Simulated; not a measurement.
Program: an electronic-structure code. Geometries: PBE0-D4/def2-TZVP. ΔE: electronic, gas phase. CBS: MP2 limit from def2 TZ/QZ plus the TZ coupled-cluster correction, frozen cores. DFT in def2-TZVPP. Each species was taken in one conformer, which may not be the lowest.

Consider the isomerisation: `C[C@H]1CC[C@@H](O)CC1` → `CCCC(=O)CCC`.

```tsv
level	ΔE (kcal/mol)
revPBE-D4	3.5
r2SCAN-D4	3.9
r2SCANh-D4	5.0
RPA@PBE/def2-TZVPP	4.8
CCSD/def2-SVP	3.9
MP2/def2-TZVPP	7.7
CCSD(T)/def2-TZVPP	5.7
HF/def2-QZVPP	-2.5
```

Task: What does CCSD(T)/CBS give? (An estimate is asked.)

Result: the program gave: +6.5 kcal/mol. The listed levels differ from it by -3.0, -2.6, -1.5, -1.7, -2.6, 1.2, -0.8, -9.0 kcal/mol.

Largest T1 diagnostic among the species: 0.012.

At CCSD(T), def2-SVP lies −2.9 kcal/mol from the extrapolated value and def2-TZVPP −0.8 kcal/mol. The D4 term adds +3.1 kcal/mol with B3LYP and +1.6 kcal/mol with PBE0; it sums over pairs of atoms, weighted by their polarisabilities, and B3LYP, whose exchange is more repulsive, gets the larger term. From BLYP to BHLYP (50 % exact exchange), in def2-TZVPP and without D4, ΔE moves by +7.9 kcal/mol.

CCSD(T)/CBS has its own doubt, a few kJ/mol and more with outer-core shells, so smaller differences from it don't rank the levels.

B3LYP here is the variant with VWN-RPA as its local correlation; programs differ in this.

Wall-clock times of runs on species here (22 atoms): revPBE-D4/def2-TZVPP single point (2 runs), 2.4 to 2.6 s each; PBE-D4/def2-TZVPP single point (2 runs), 3 to 3.7 s each; r2SCAN-D4/def2-TZVPP single point (2 runs), 3.7 to 4 s each; CCSD(T)/def2-TZVPP single point (2 runs), 25 to 32 s each. They ran on one NVIDIA H100 GPU, with 2 threads of AMD EPYC 7R13. The hosts and some GPUs were shared, so the times are rough. The program was a development build.
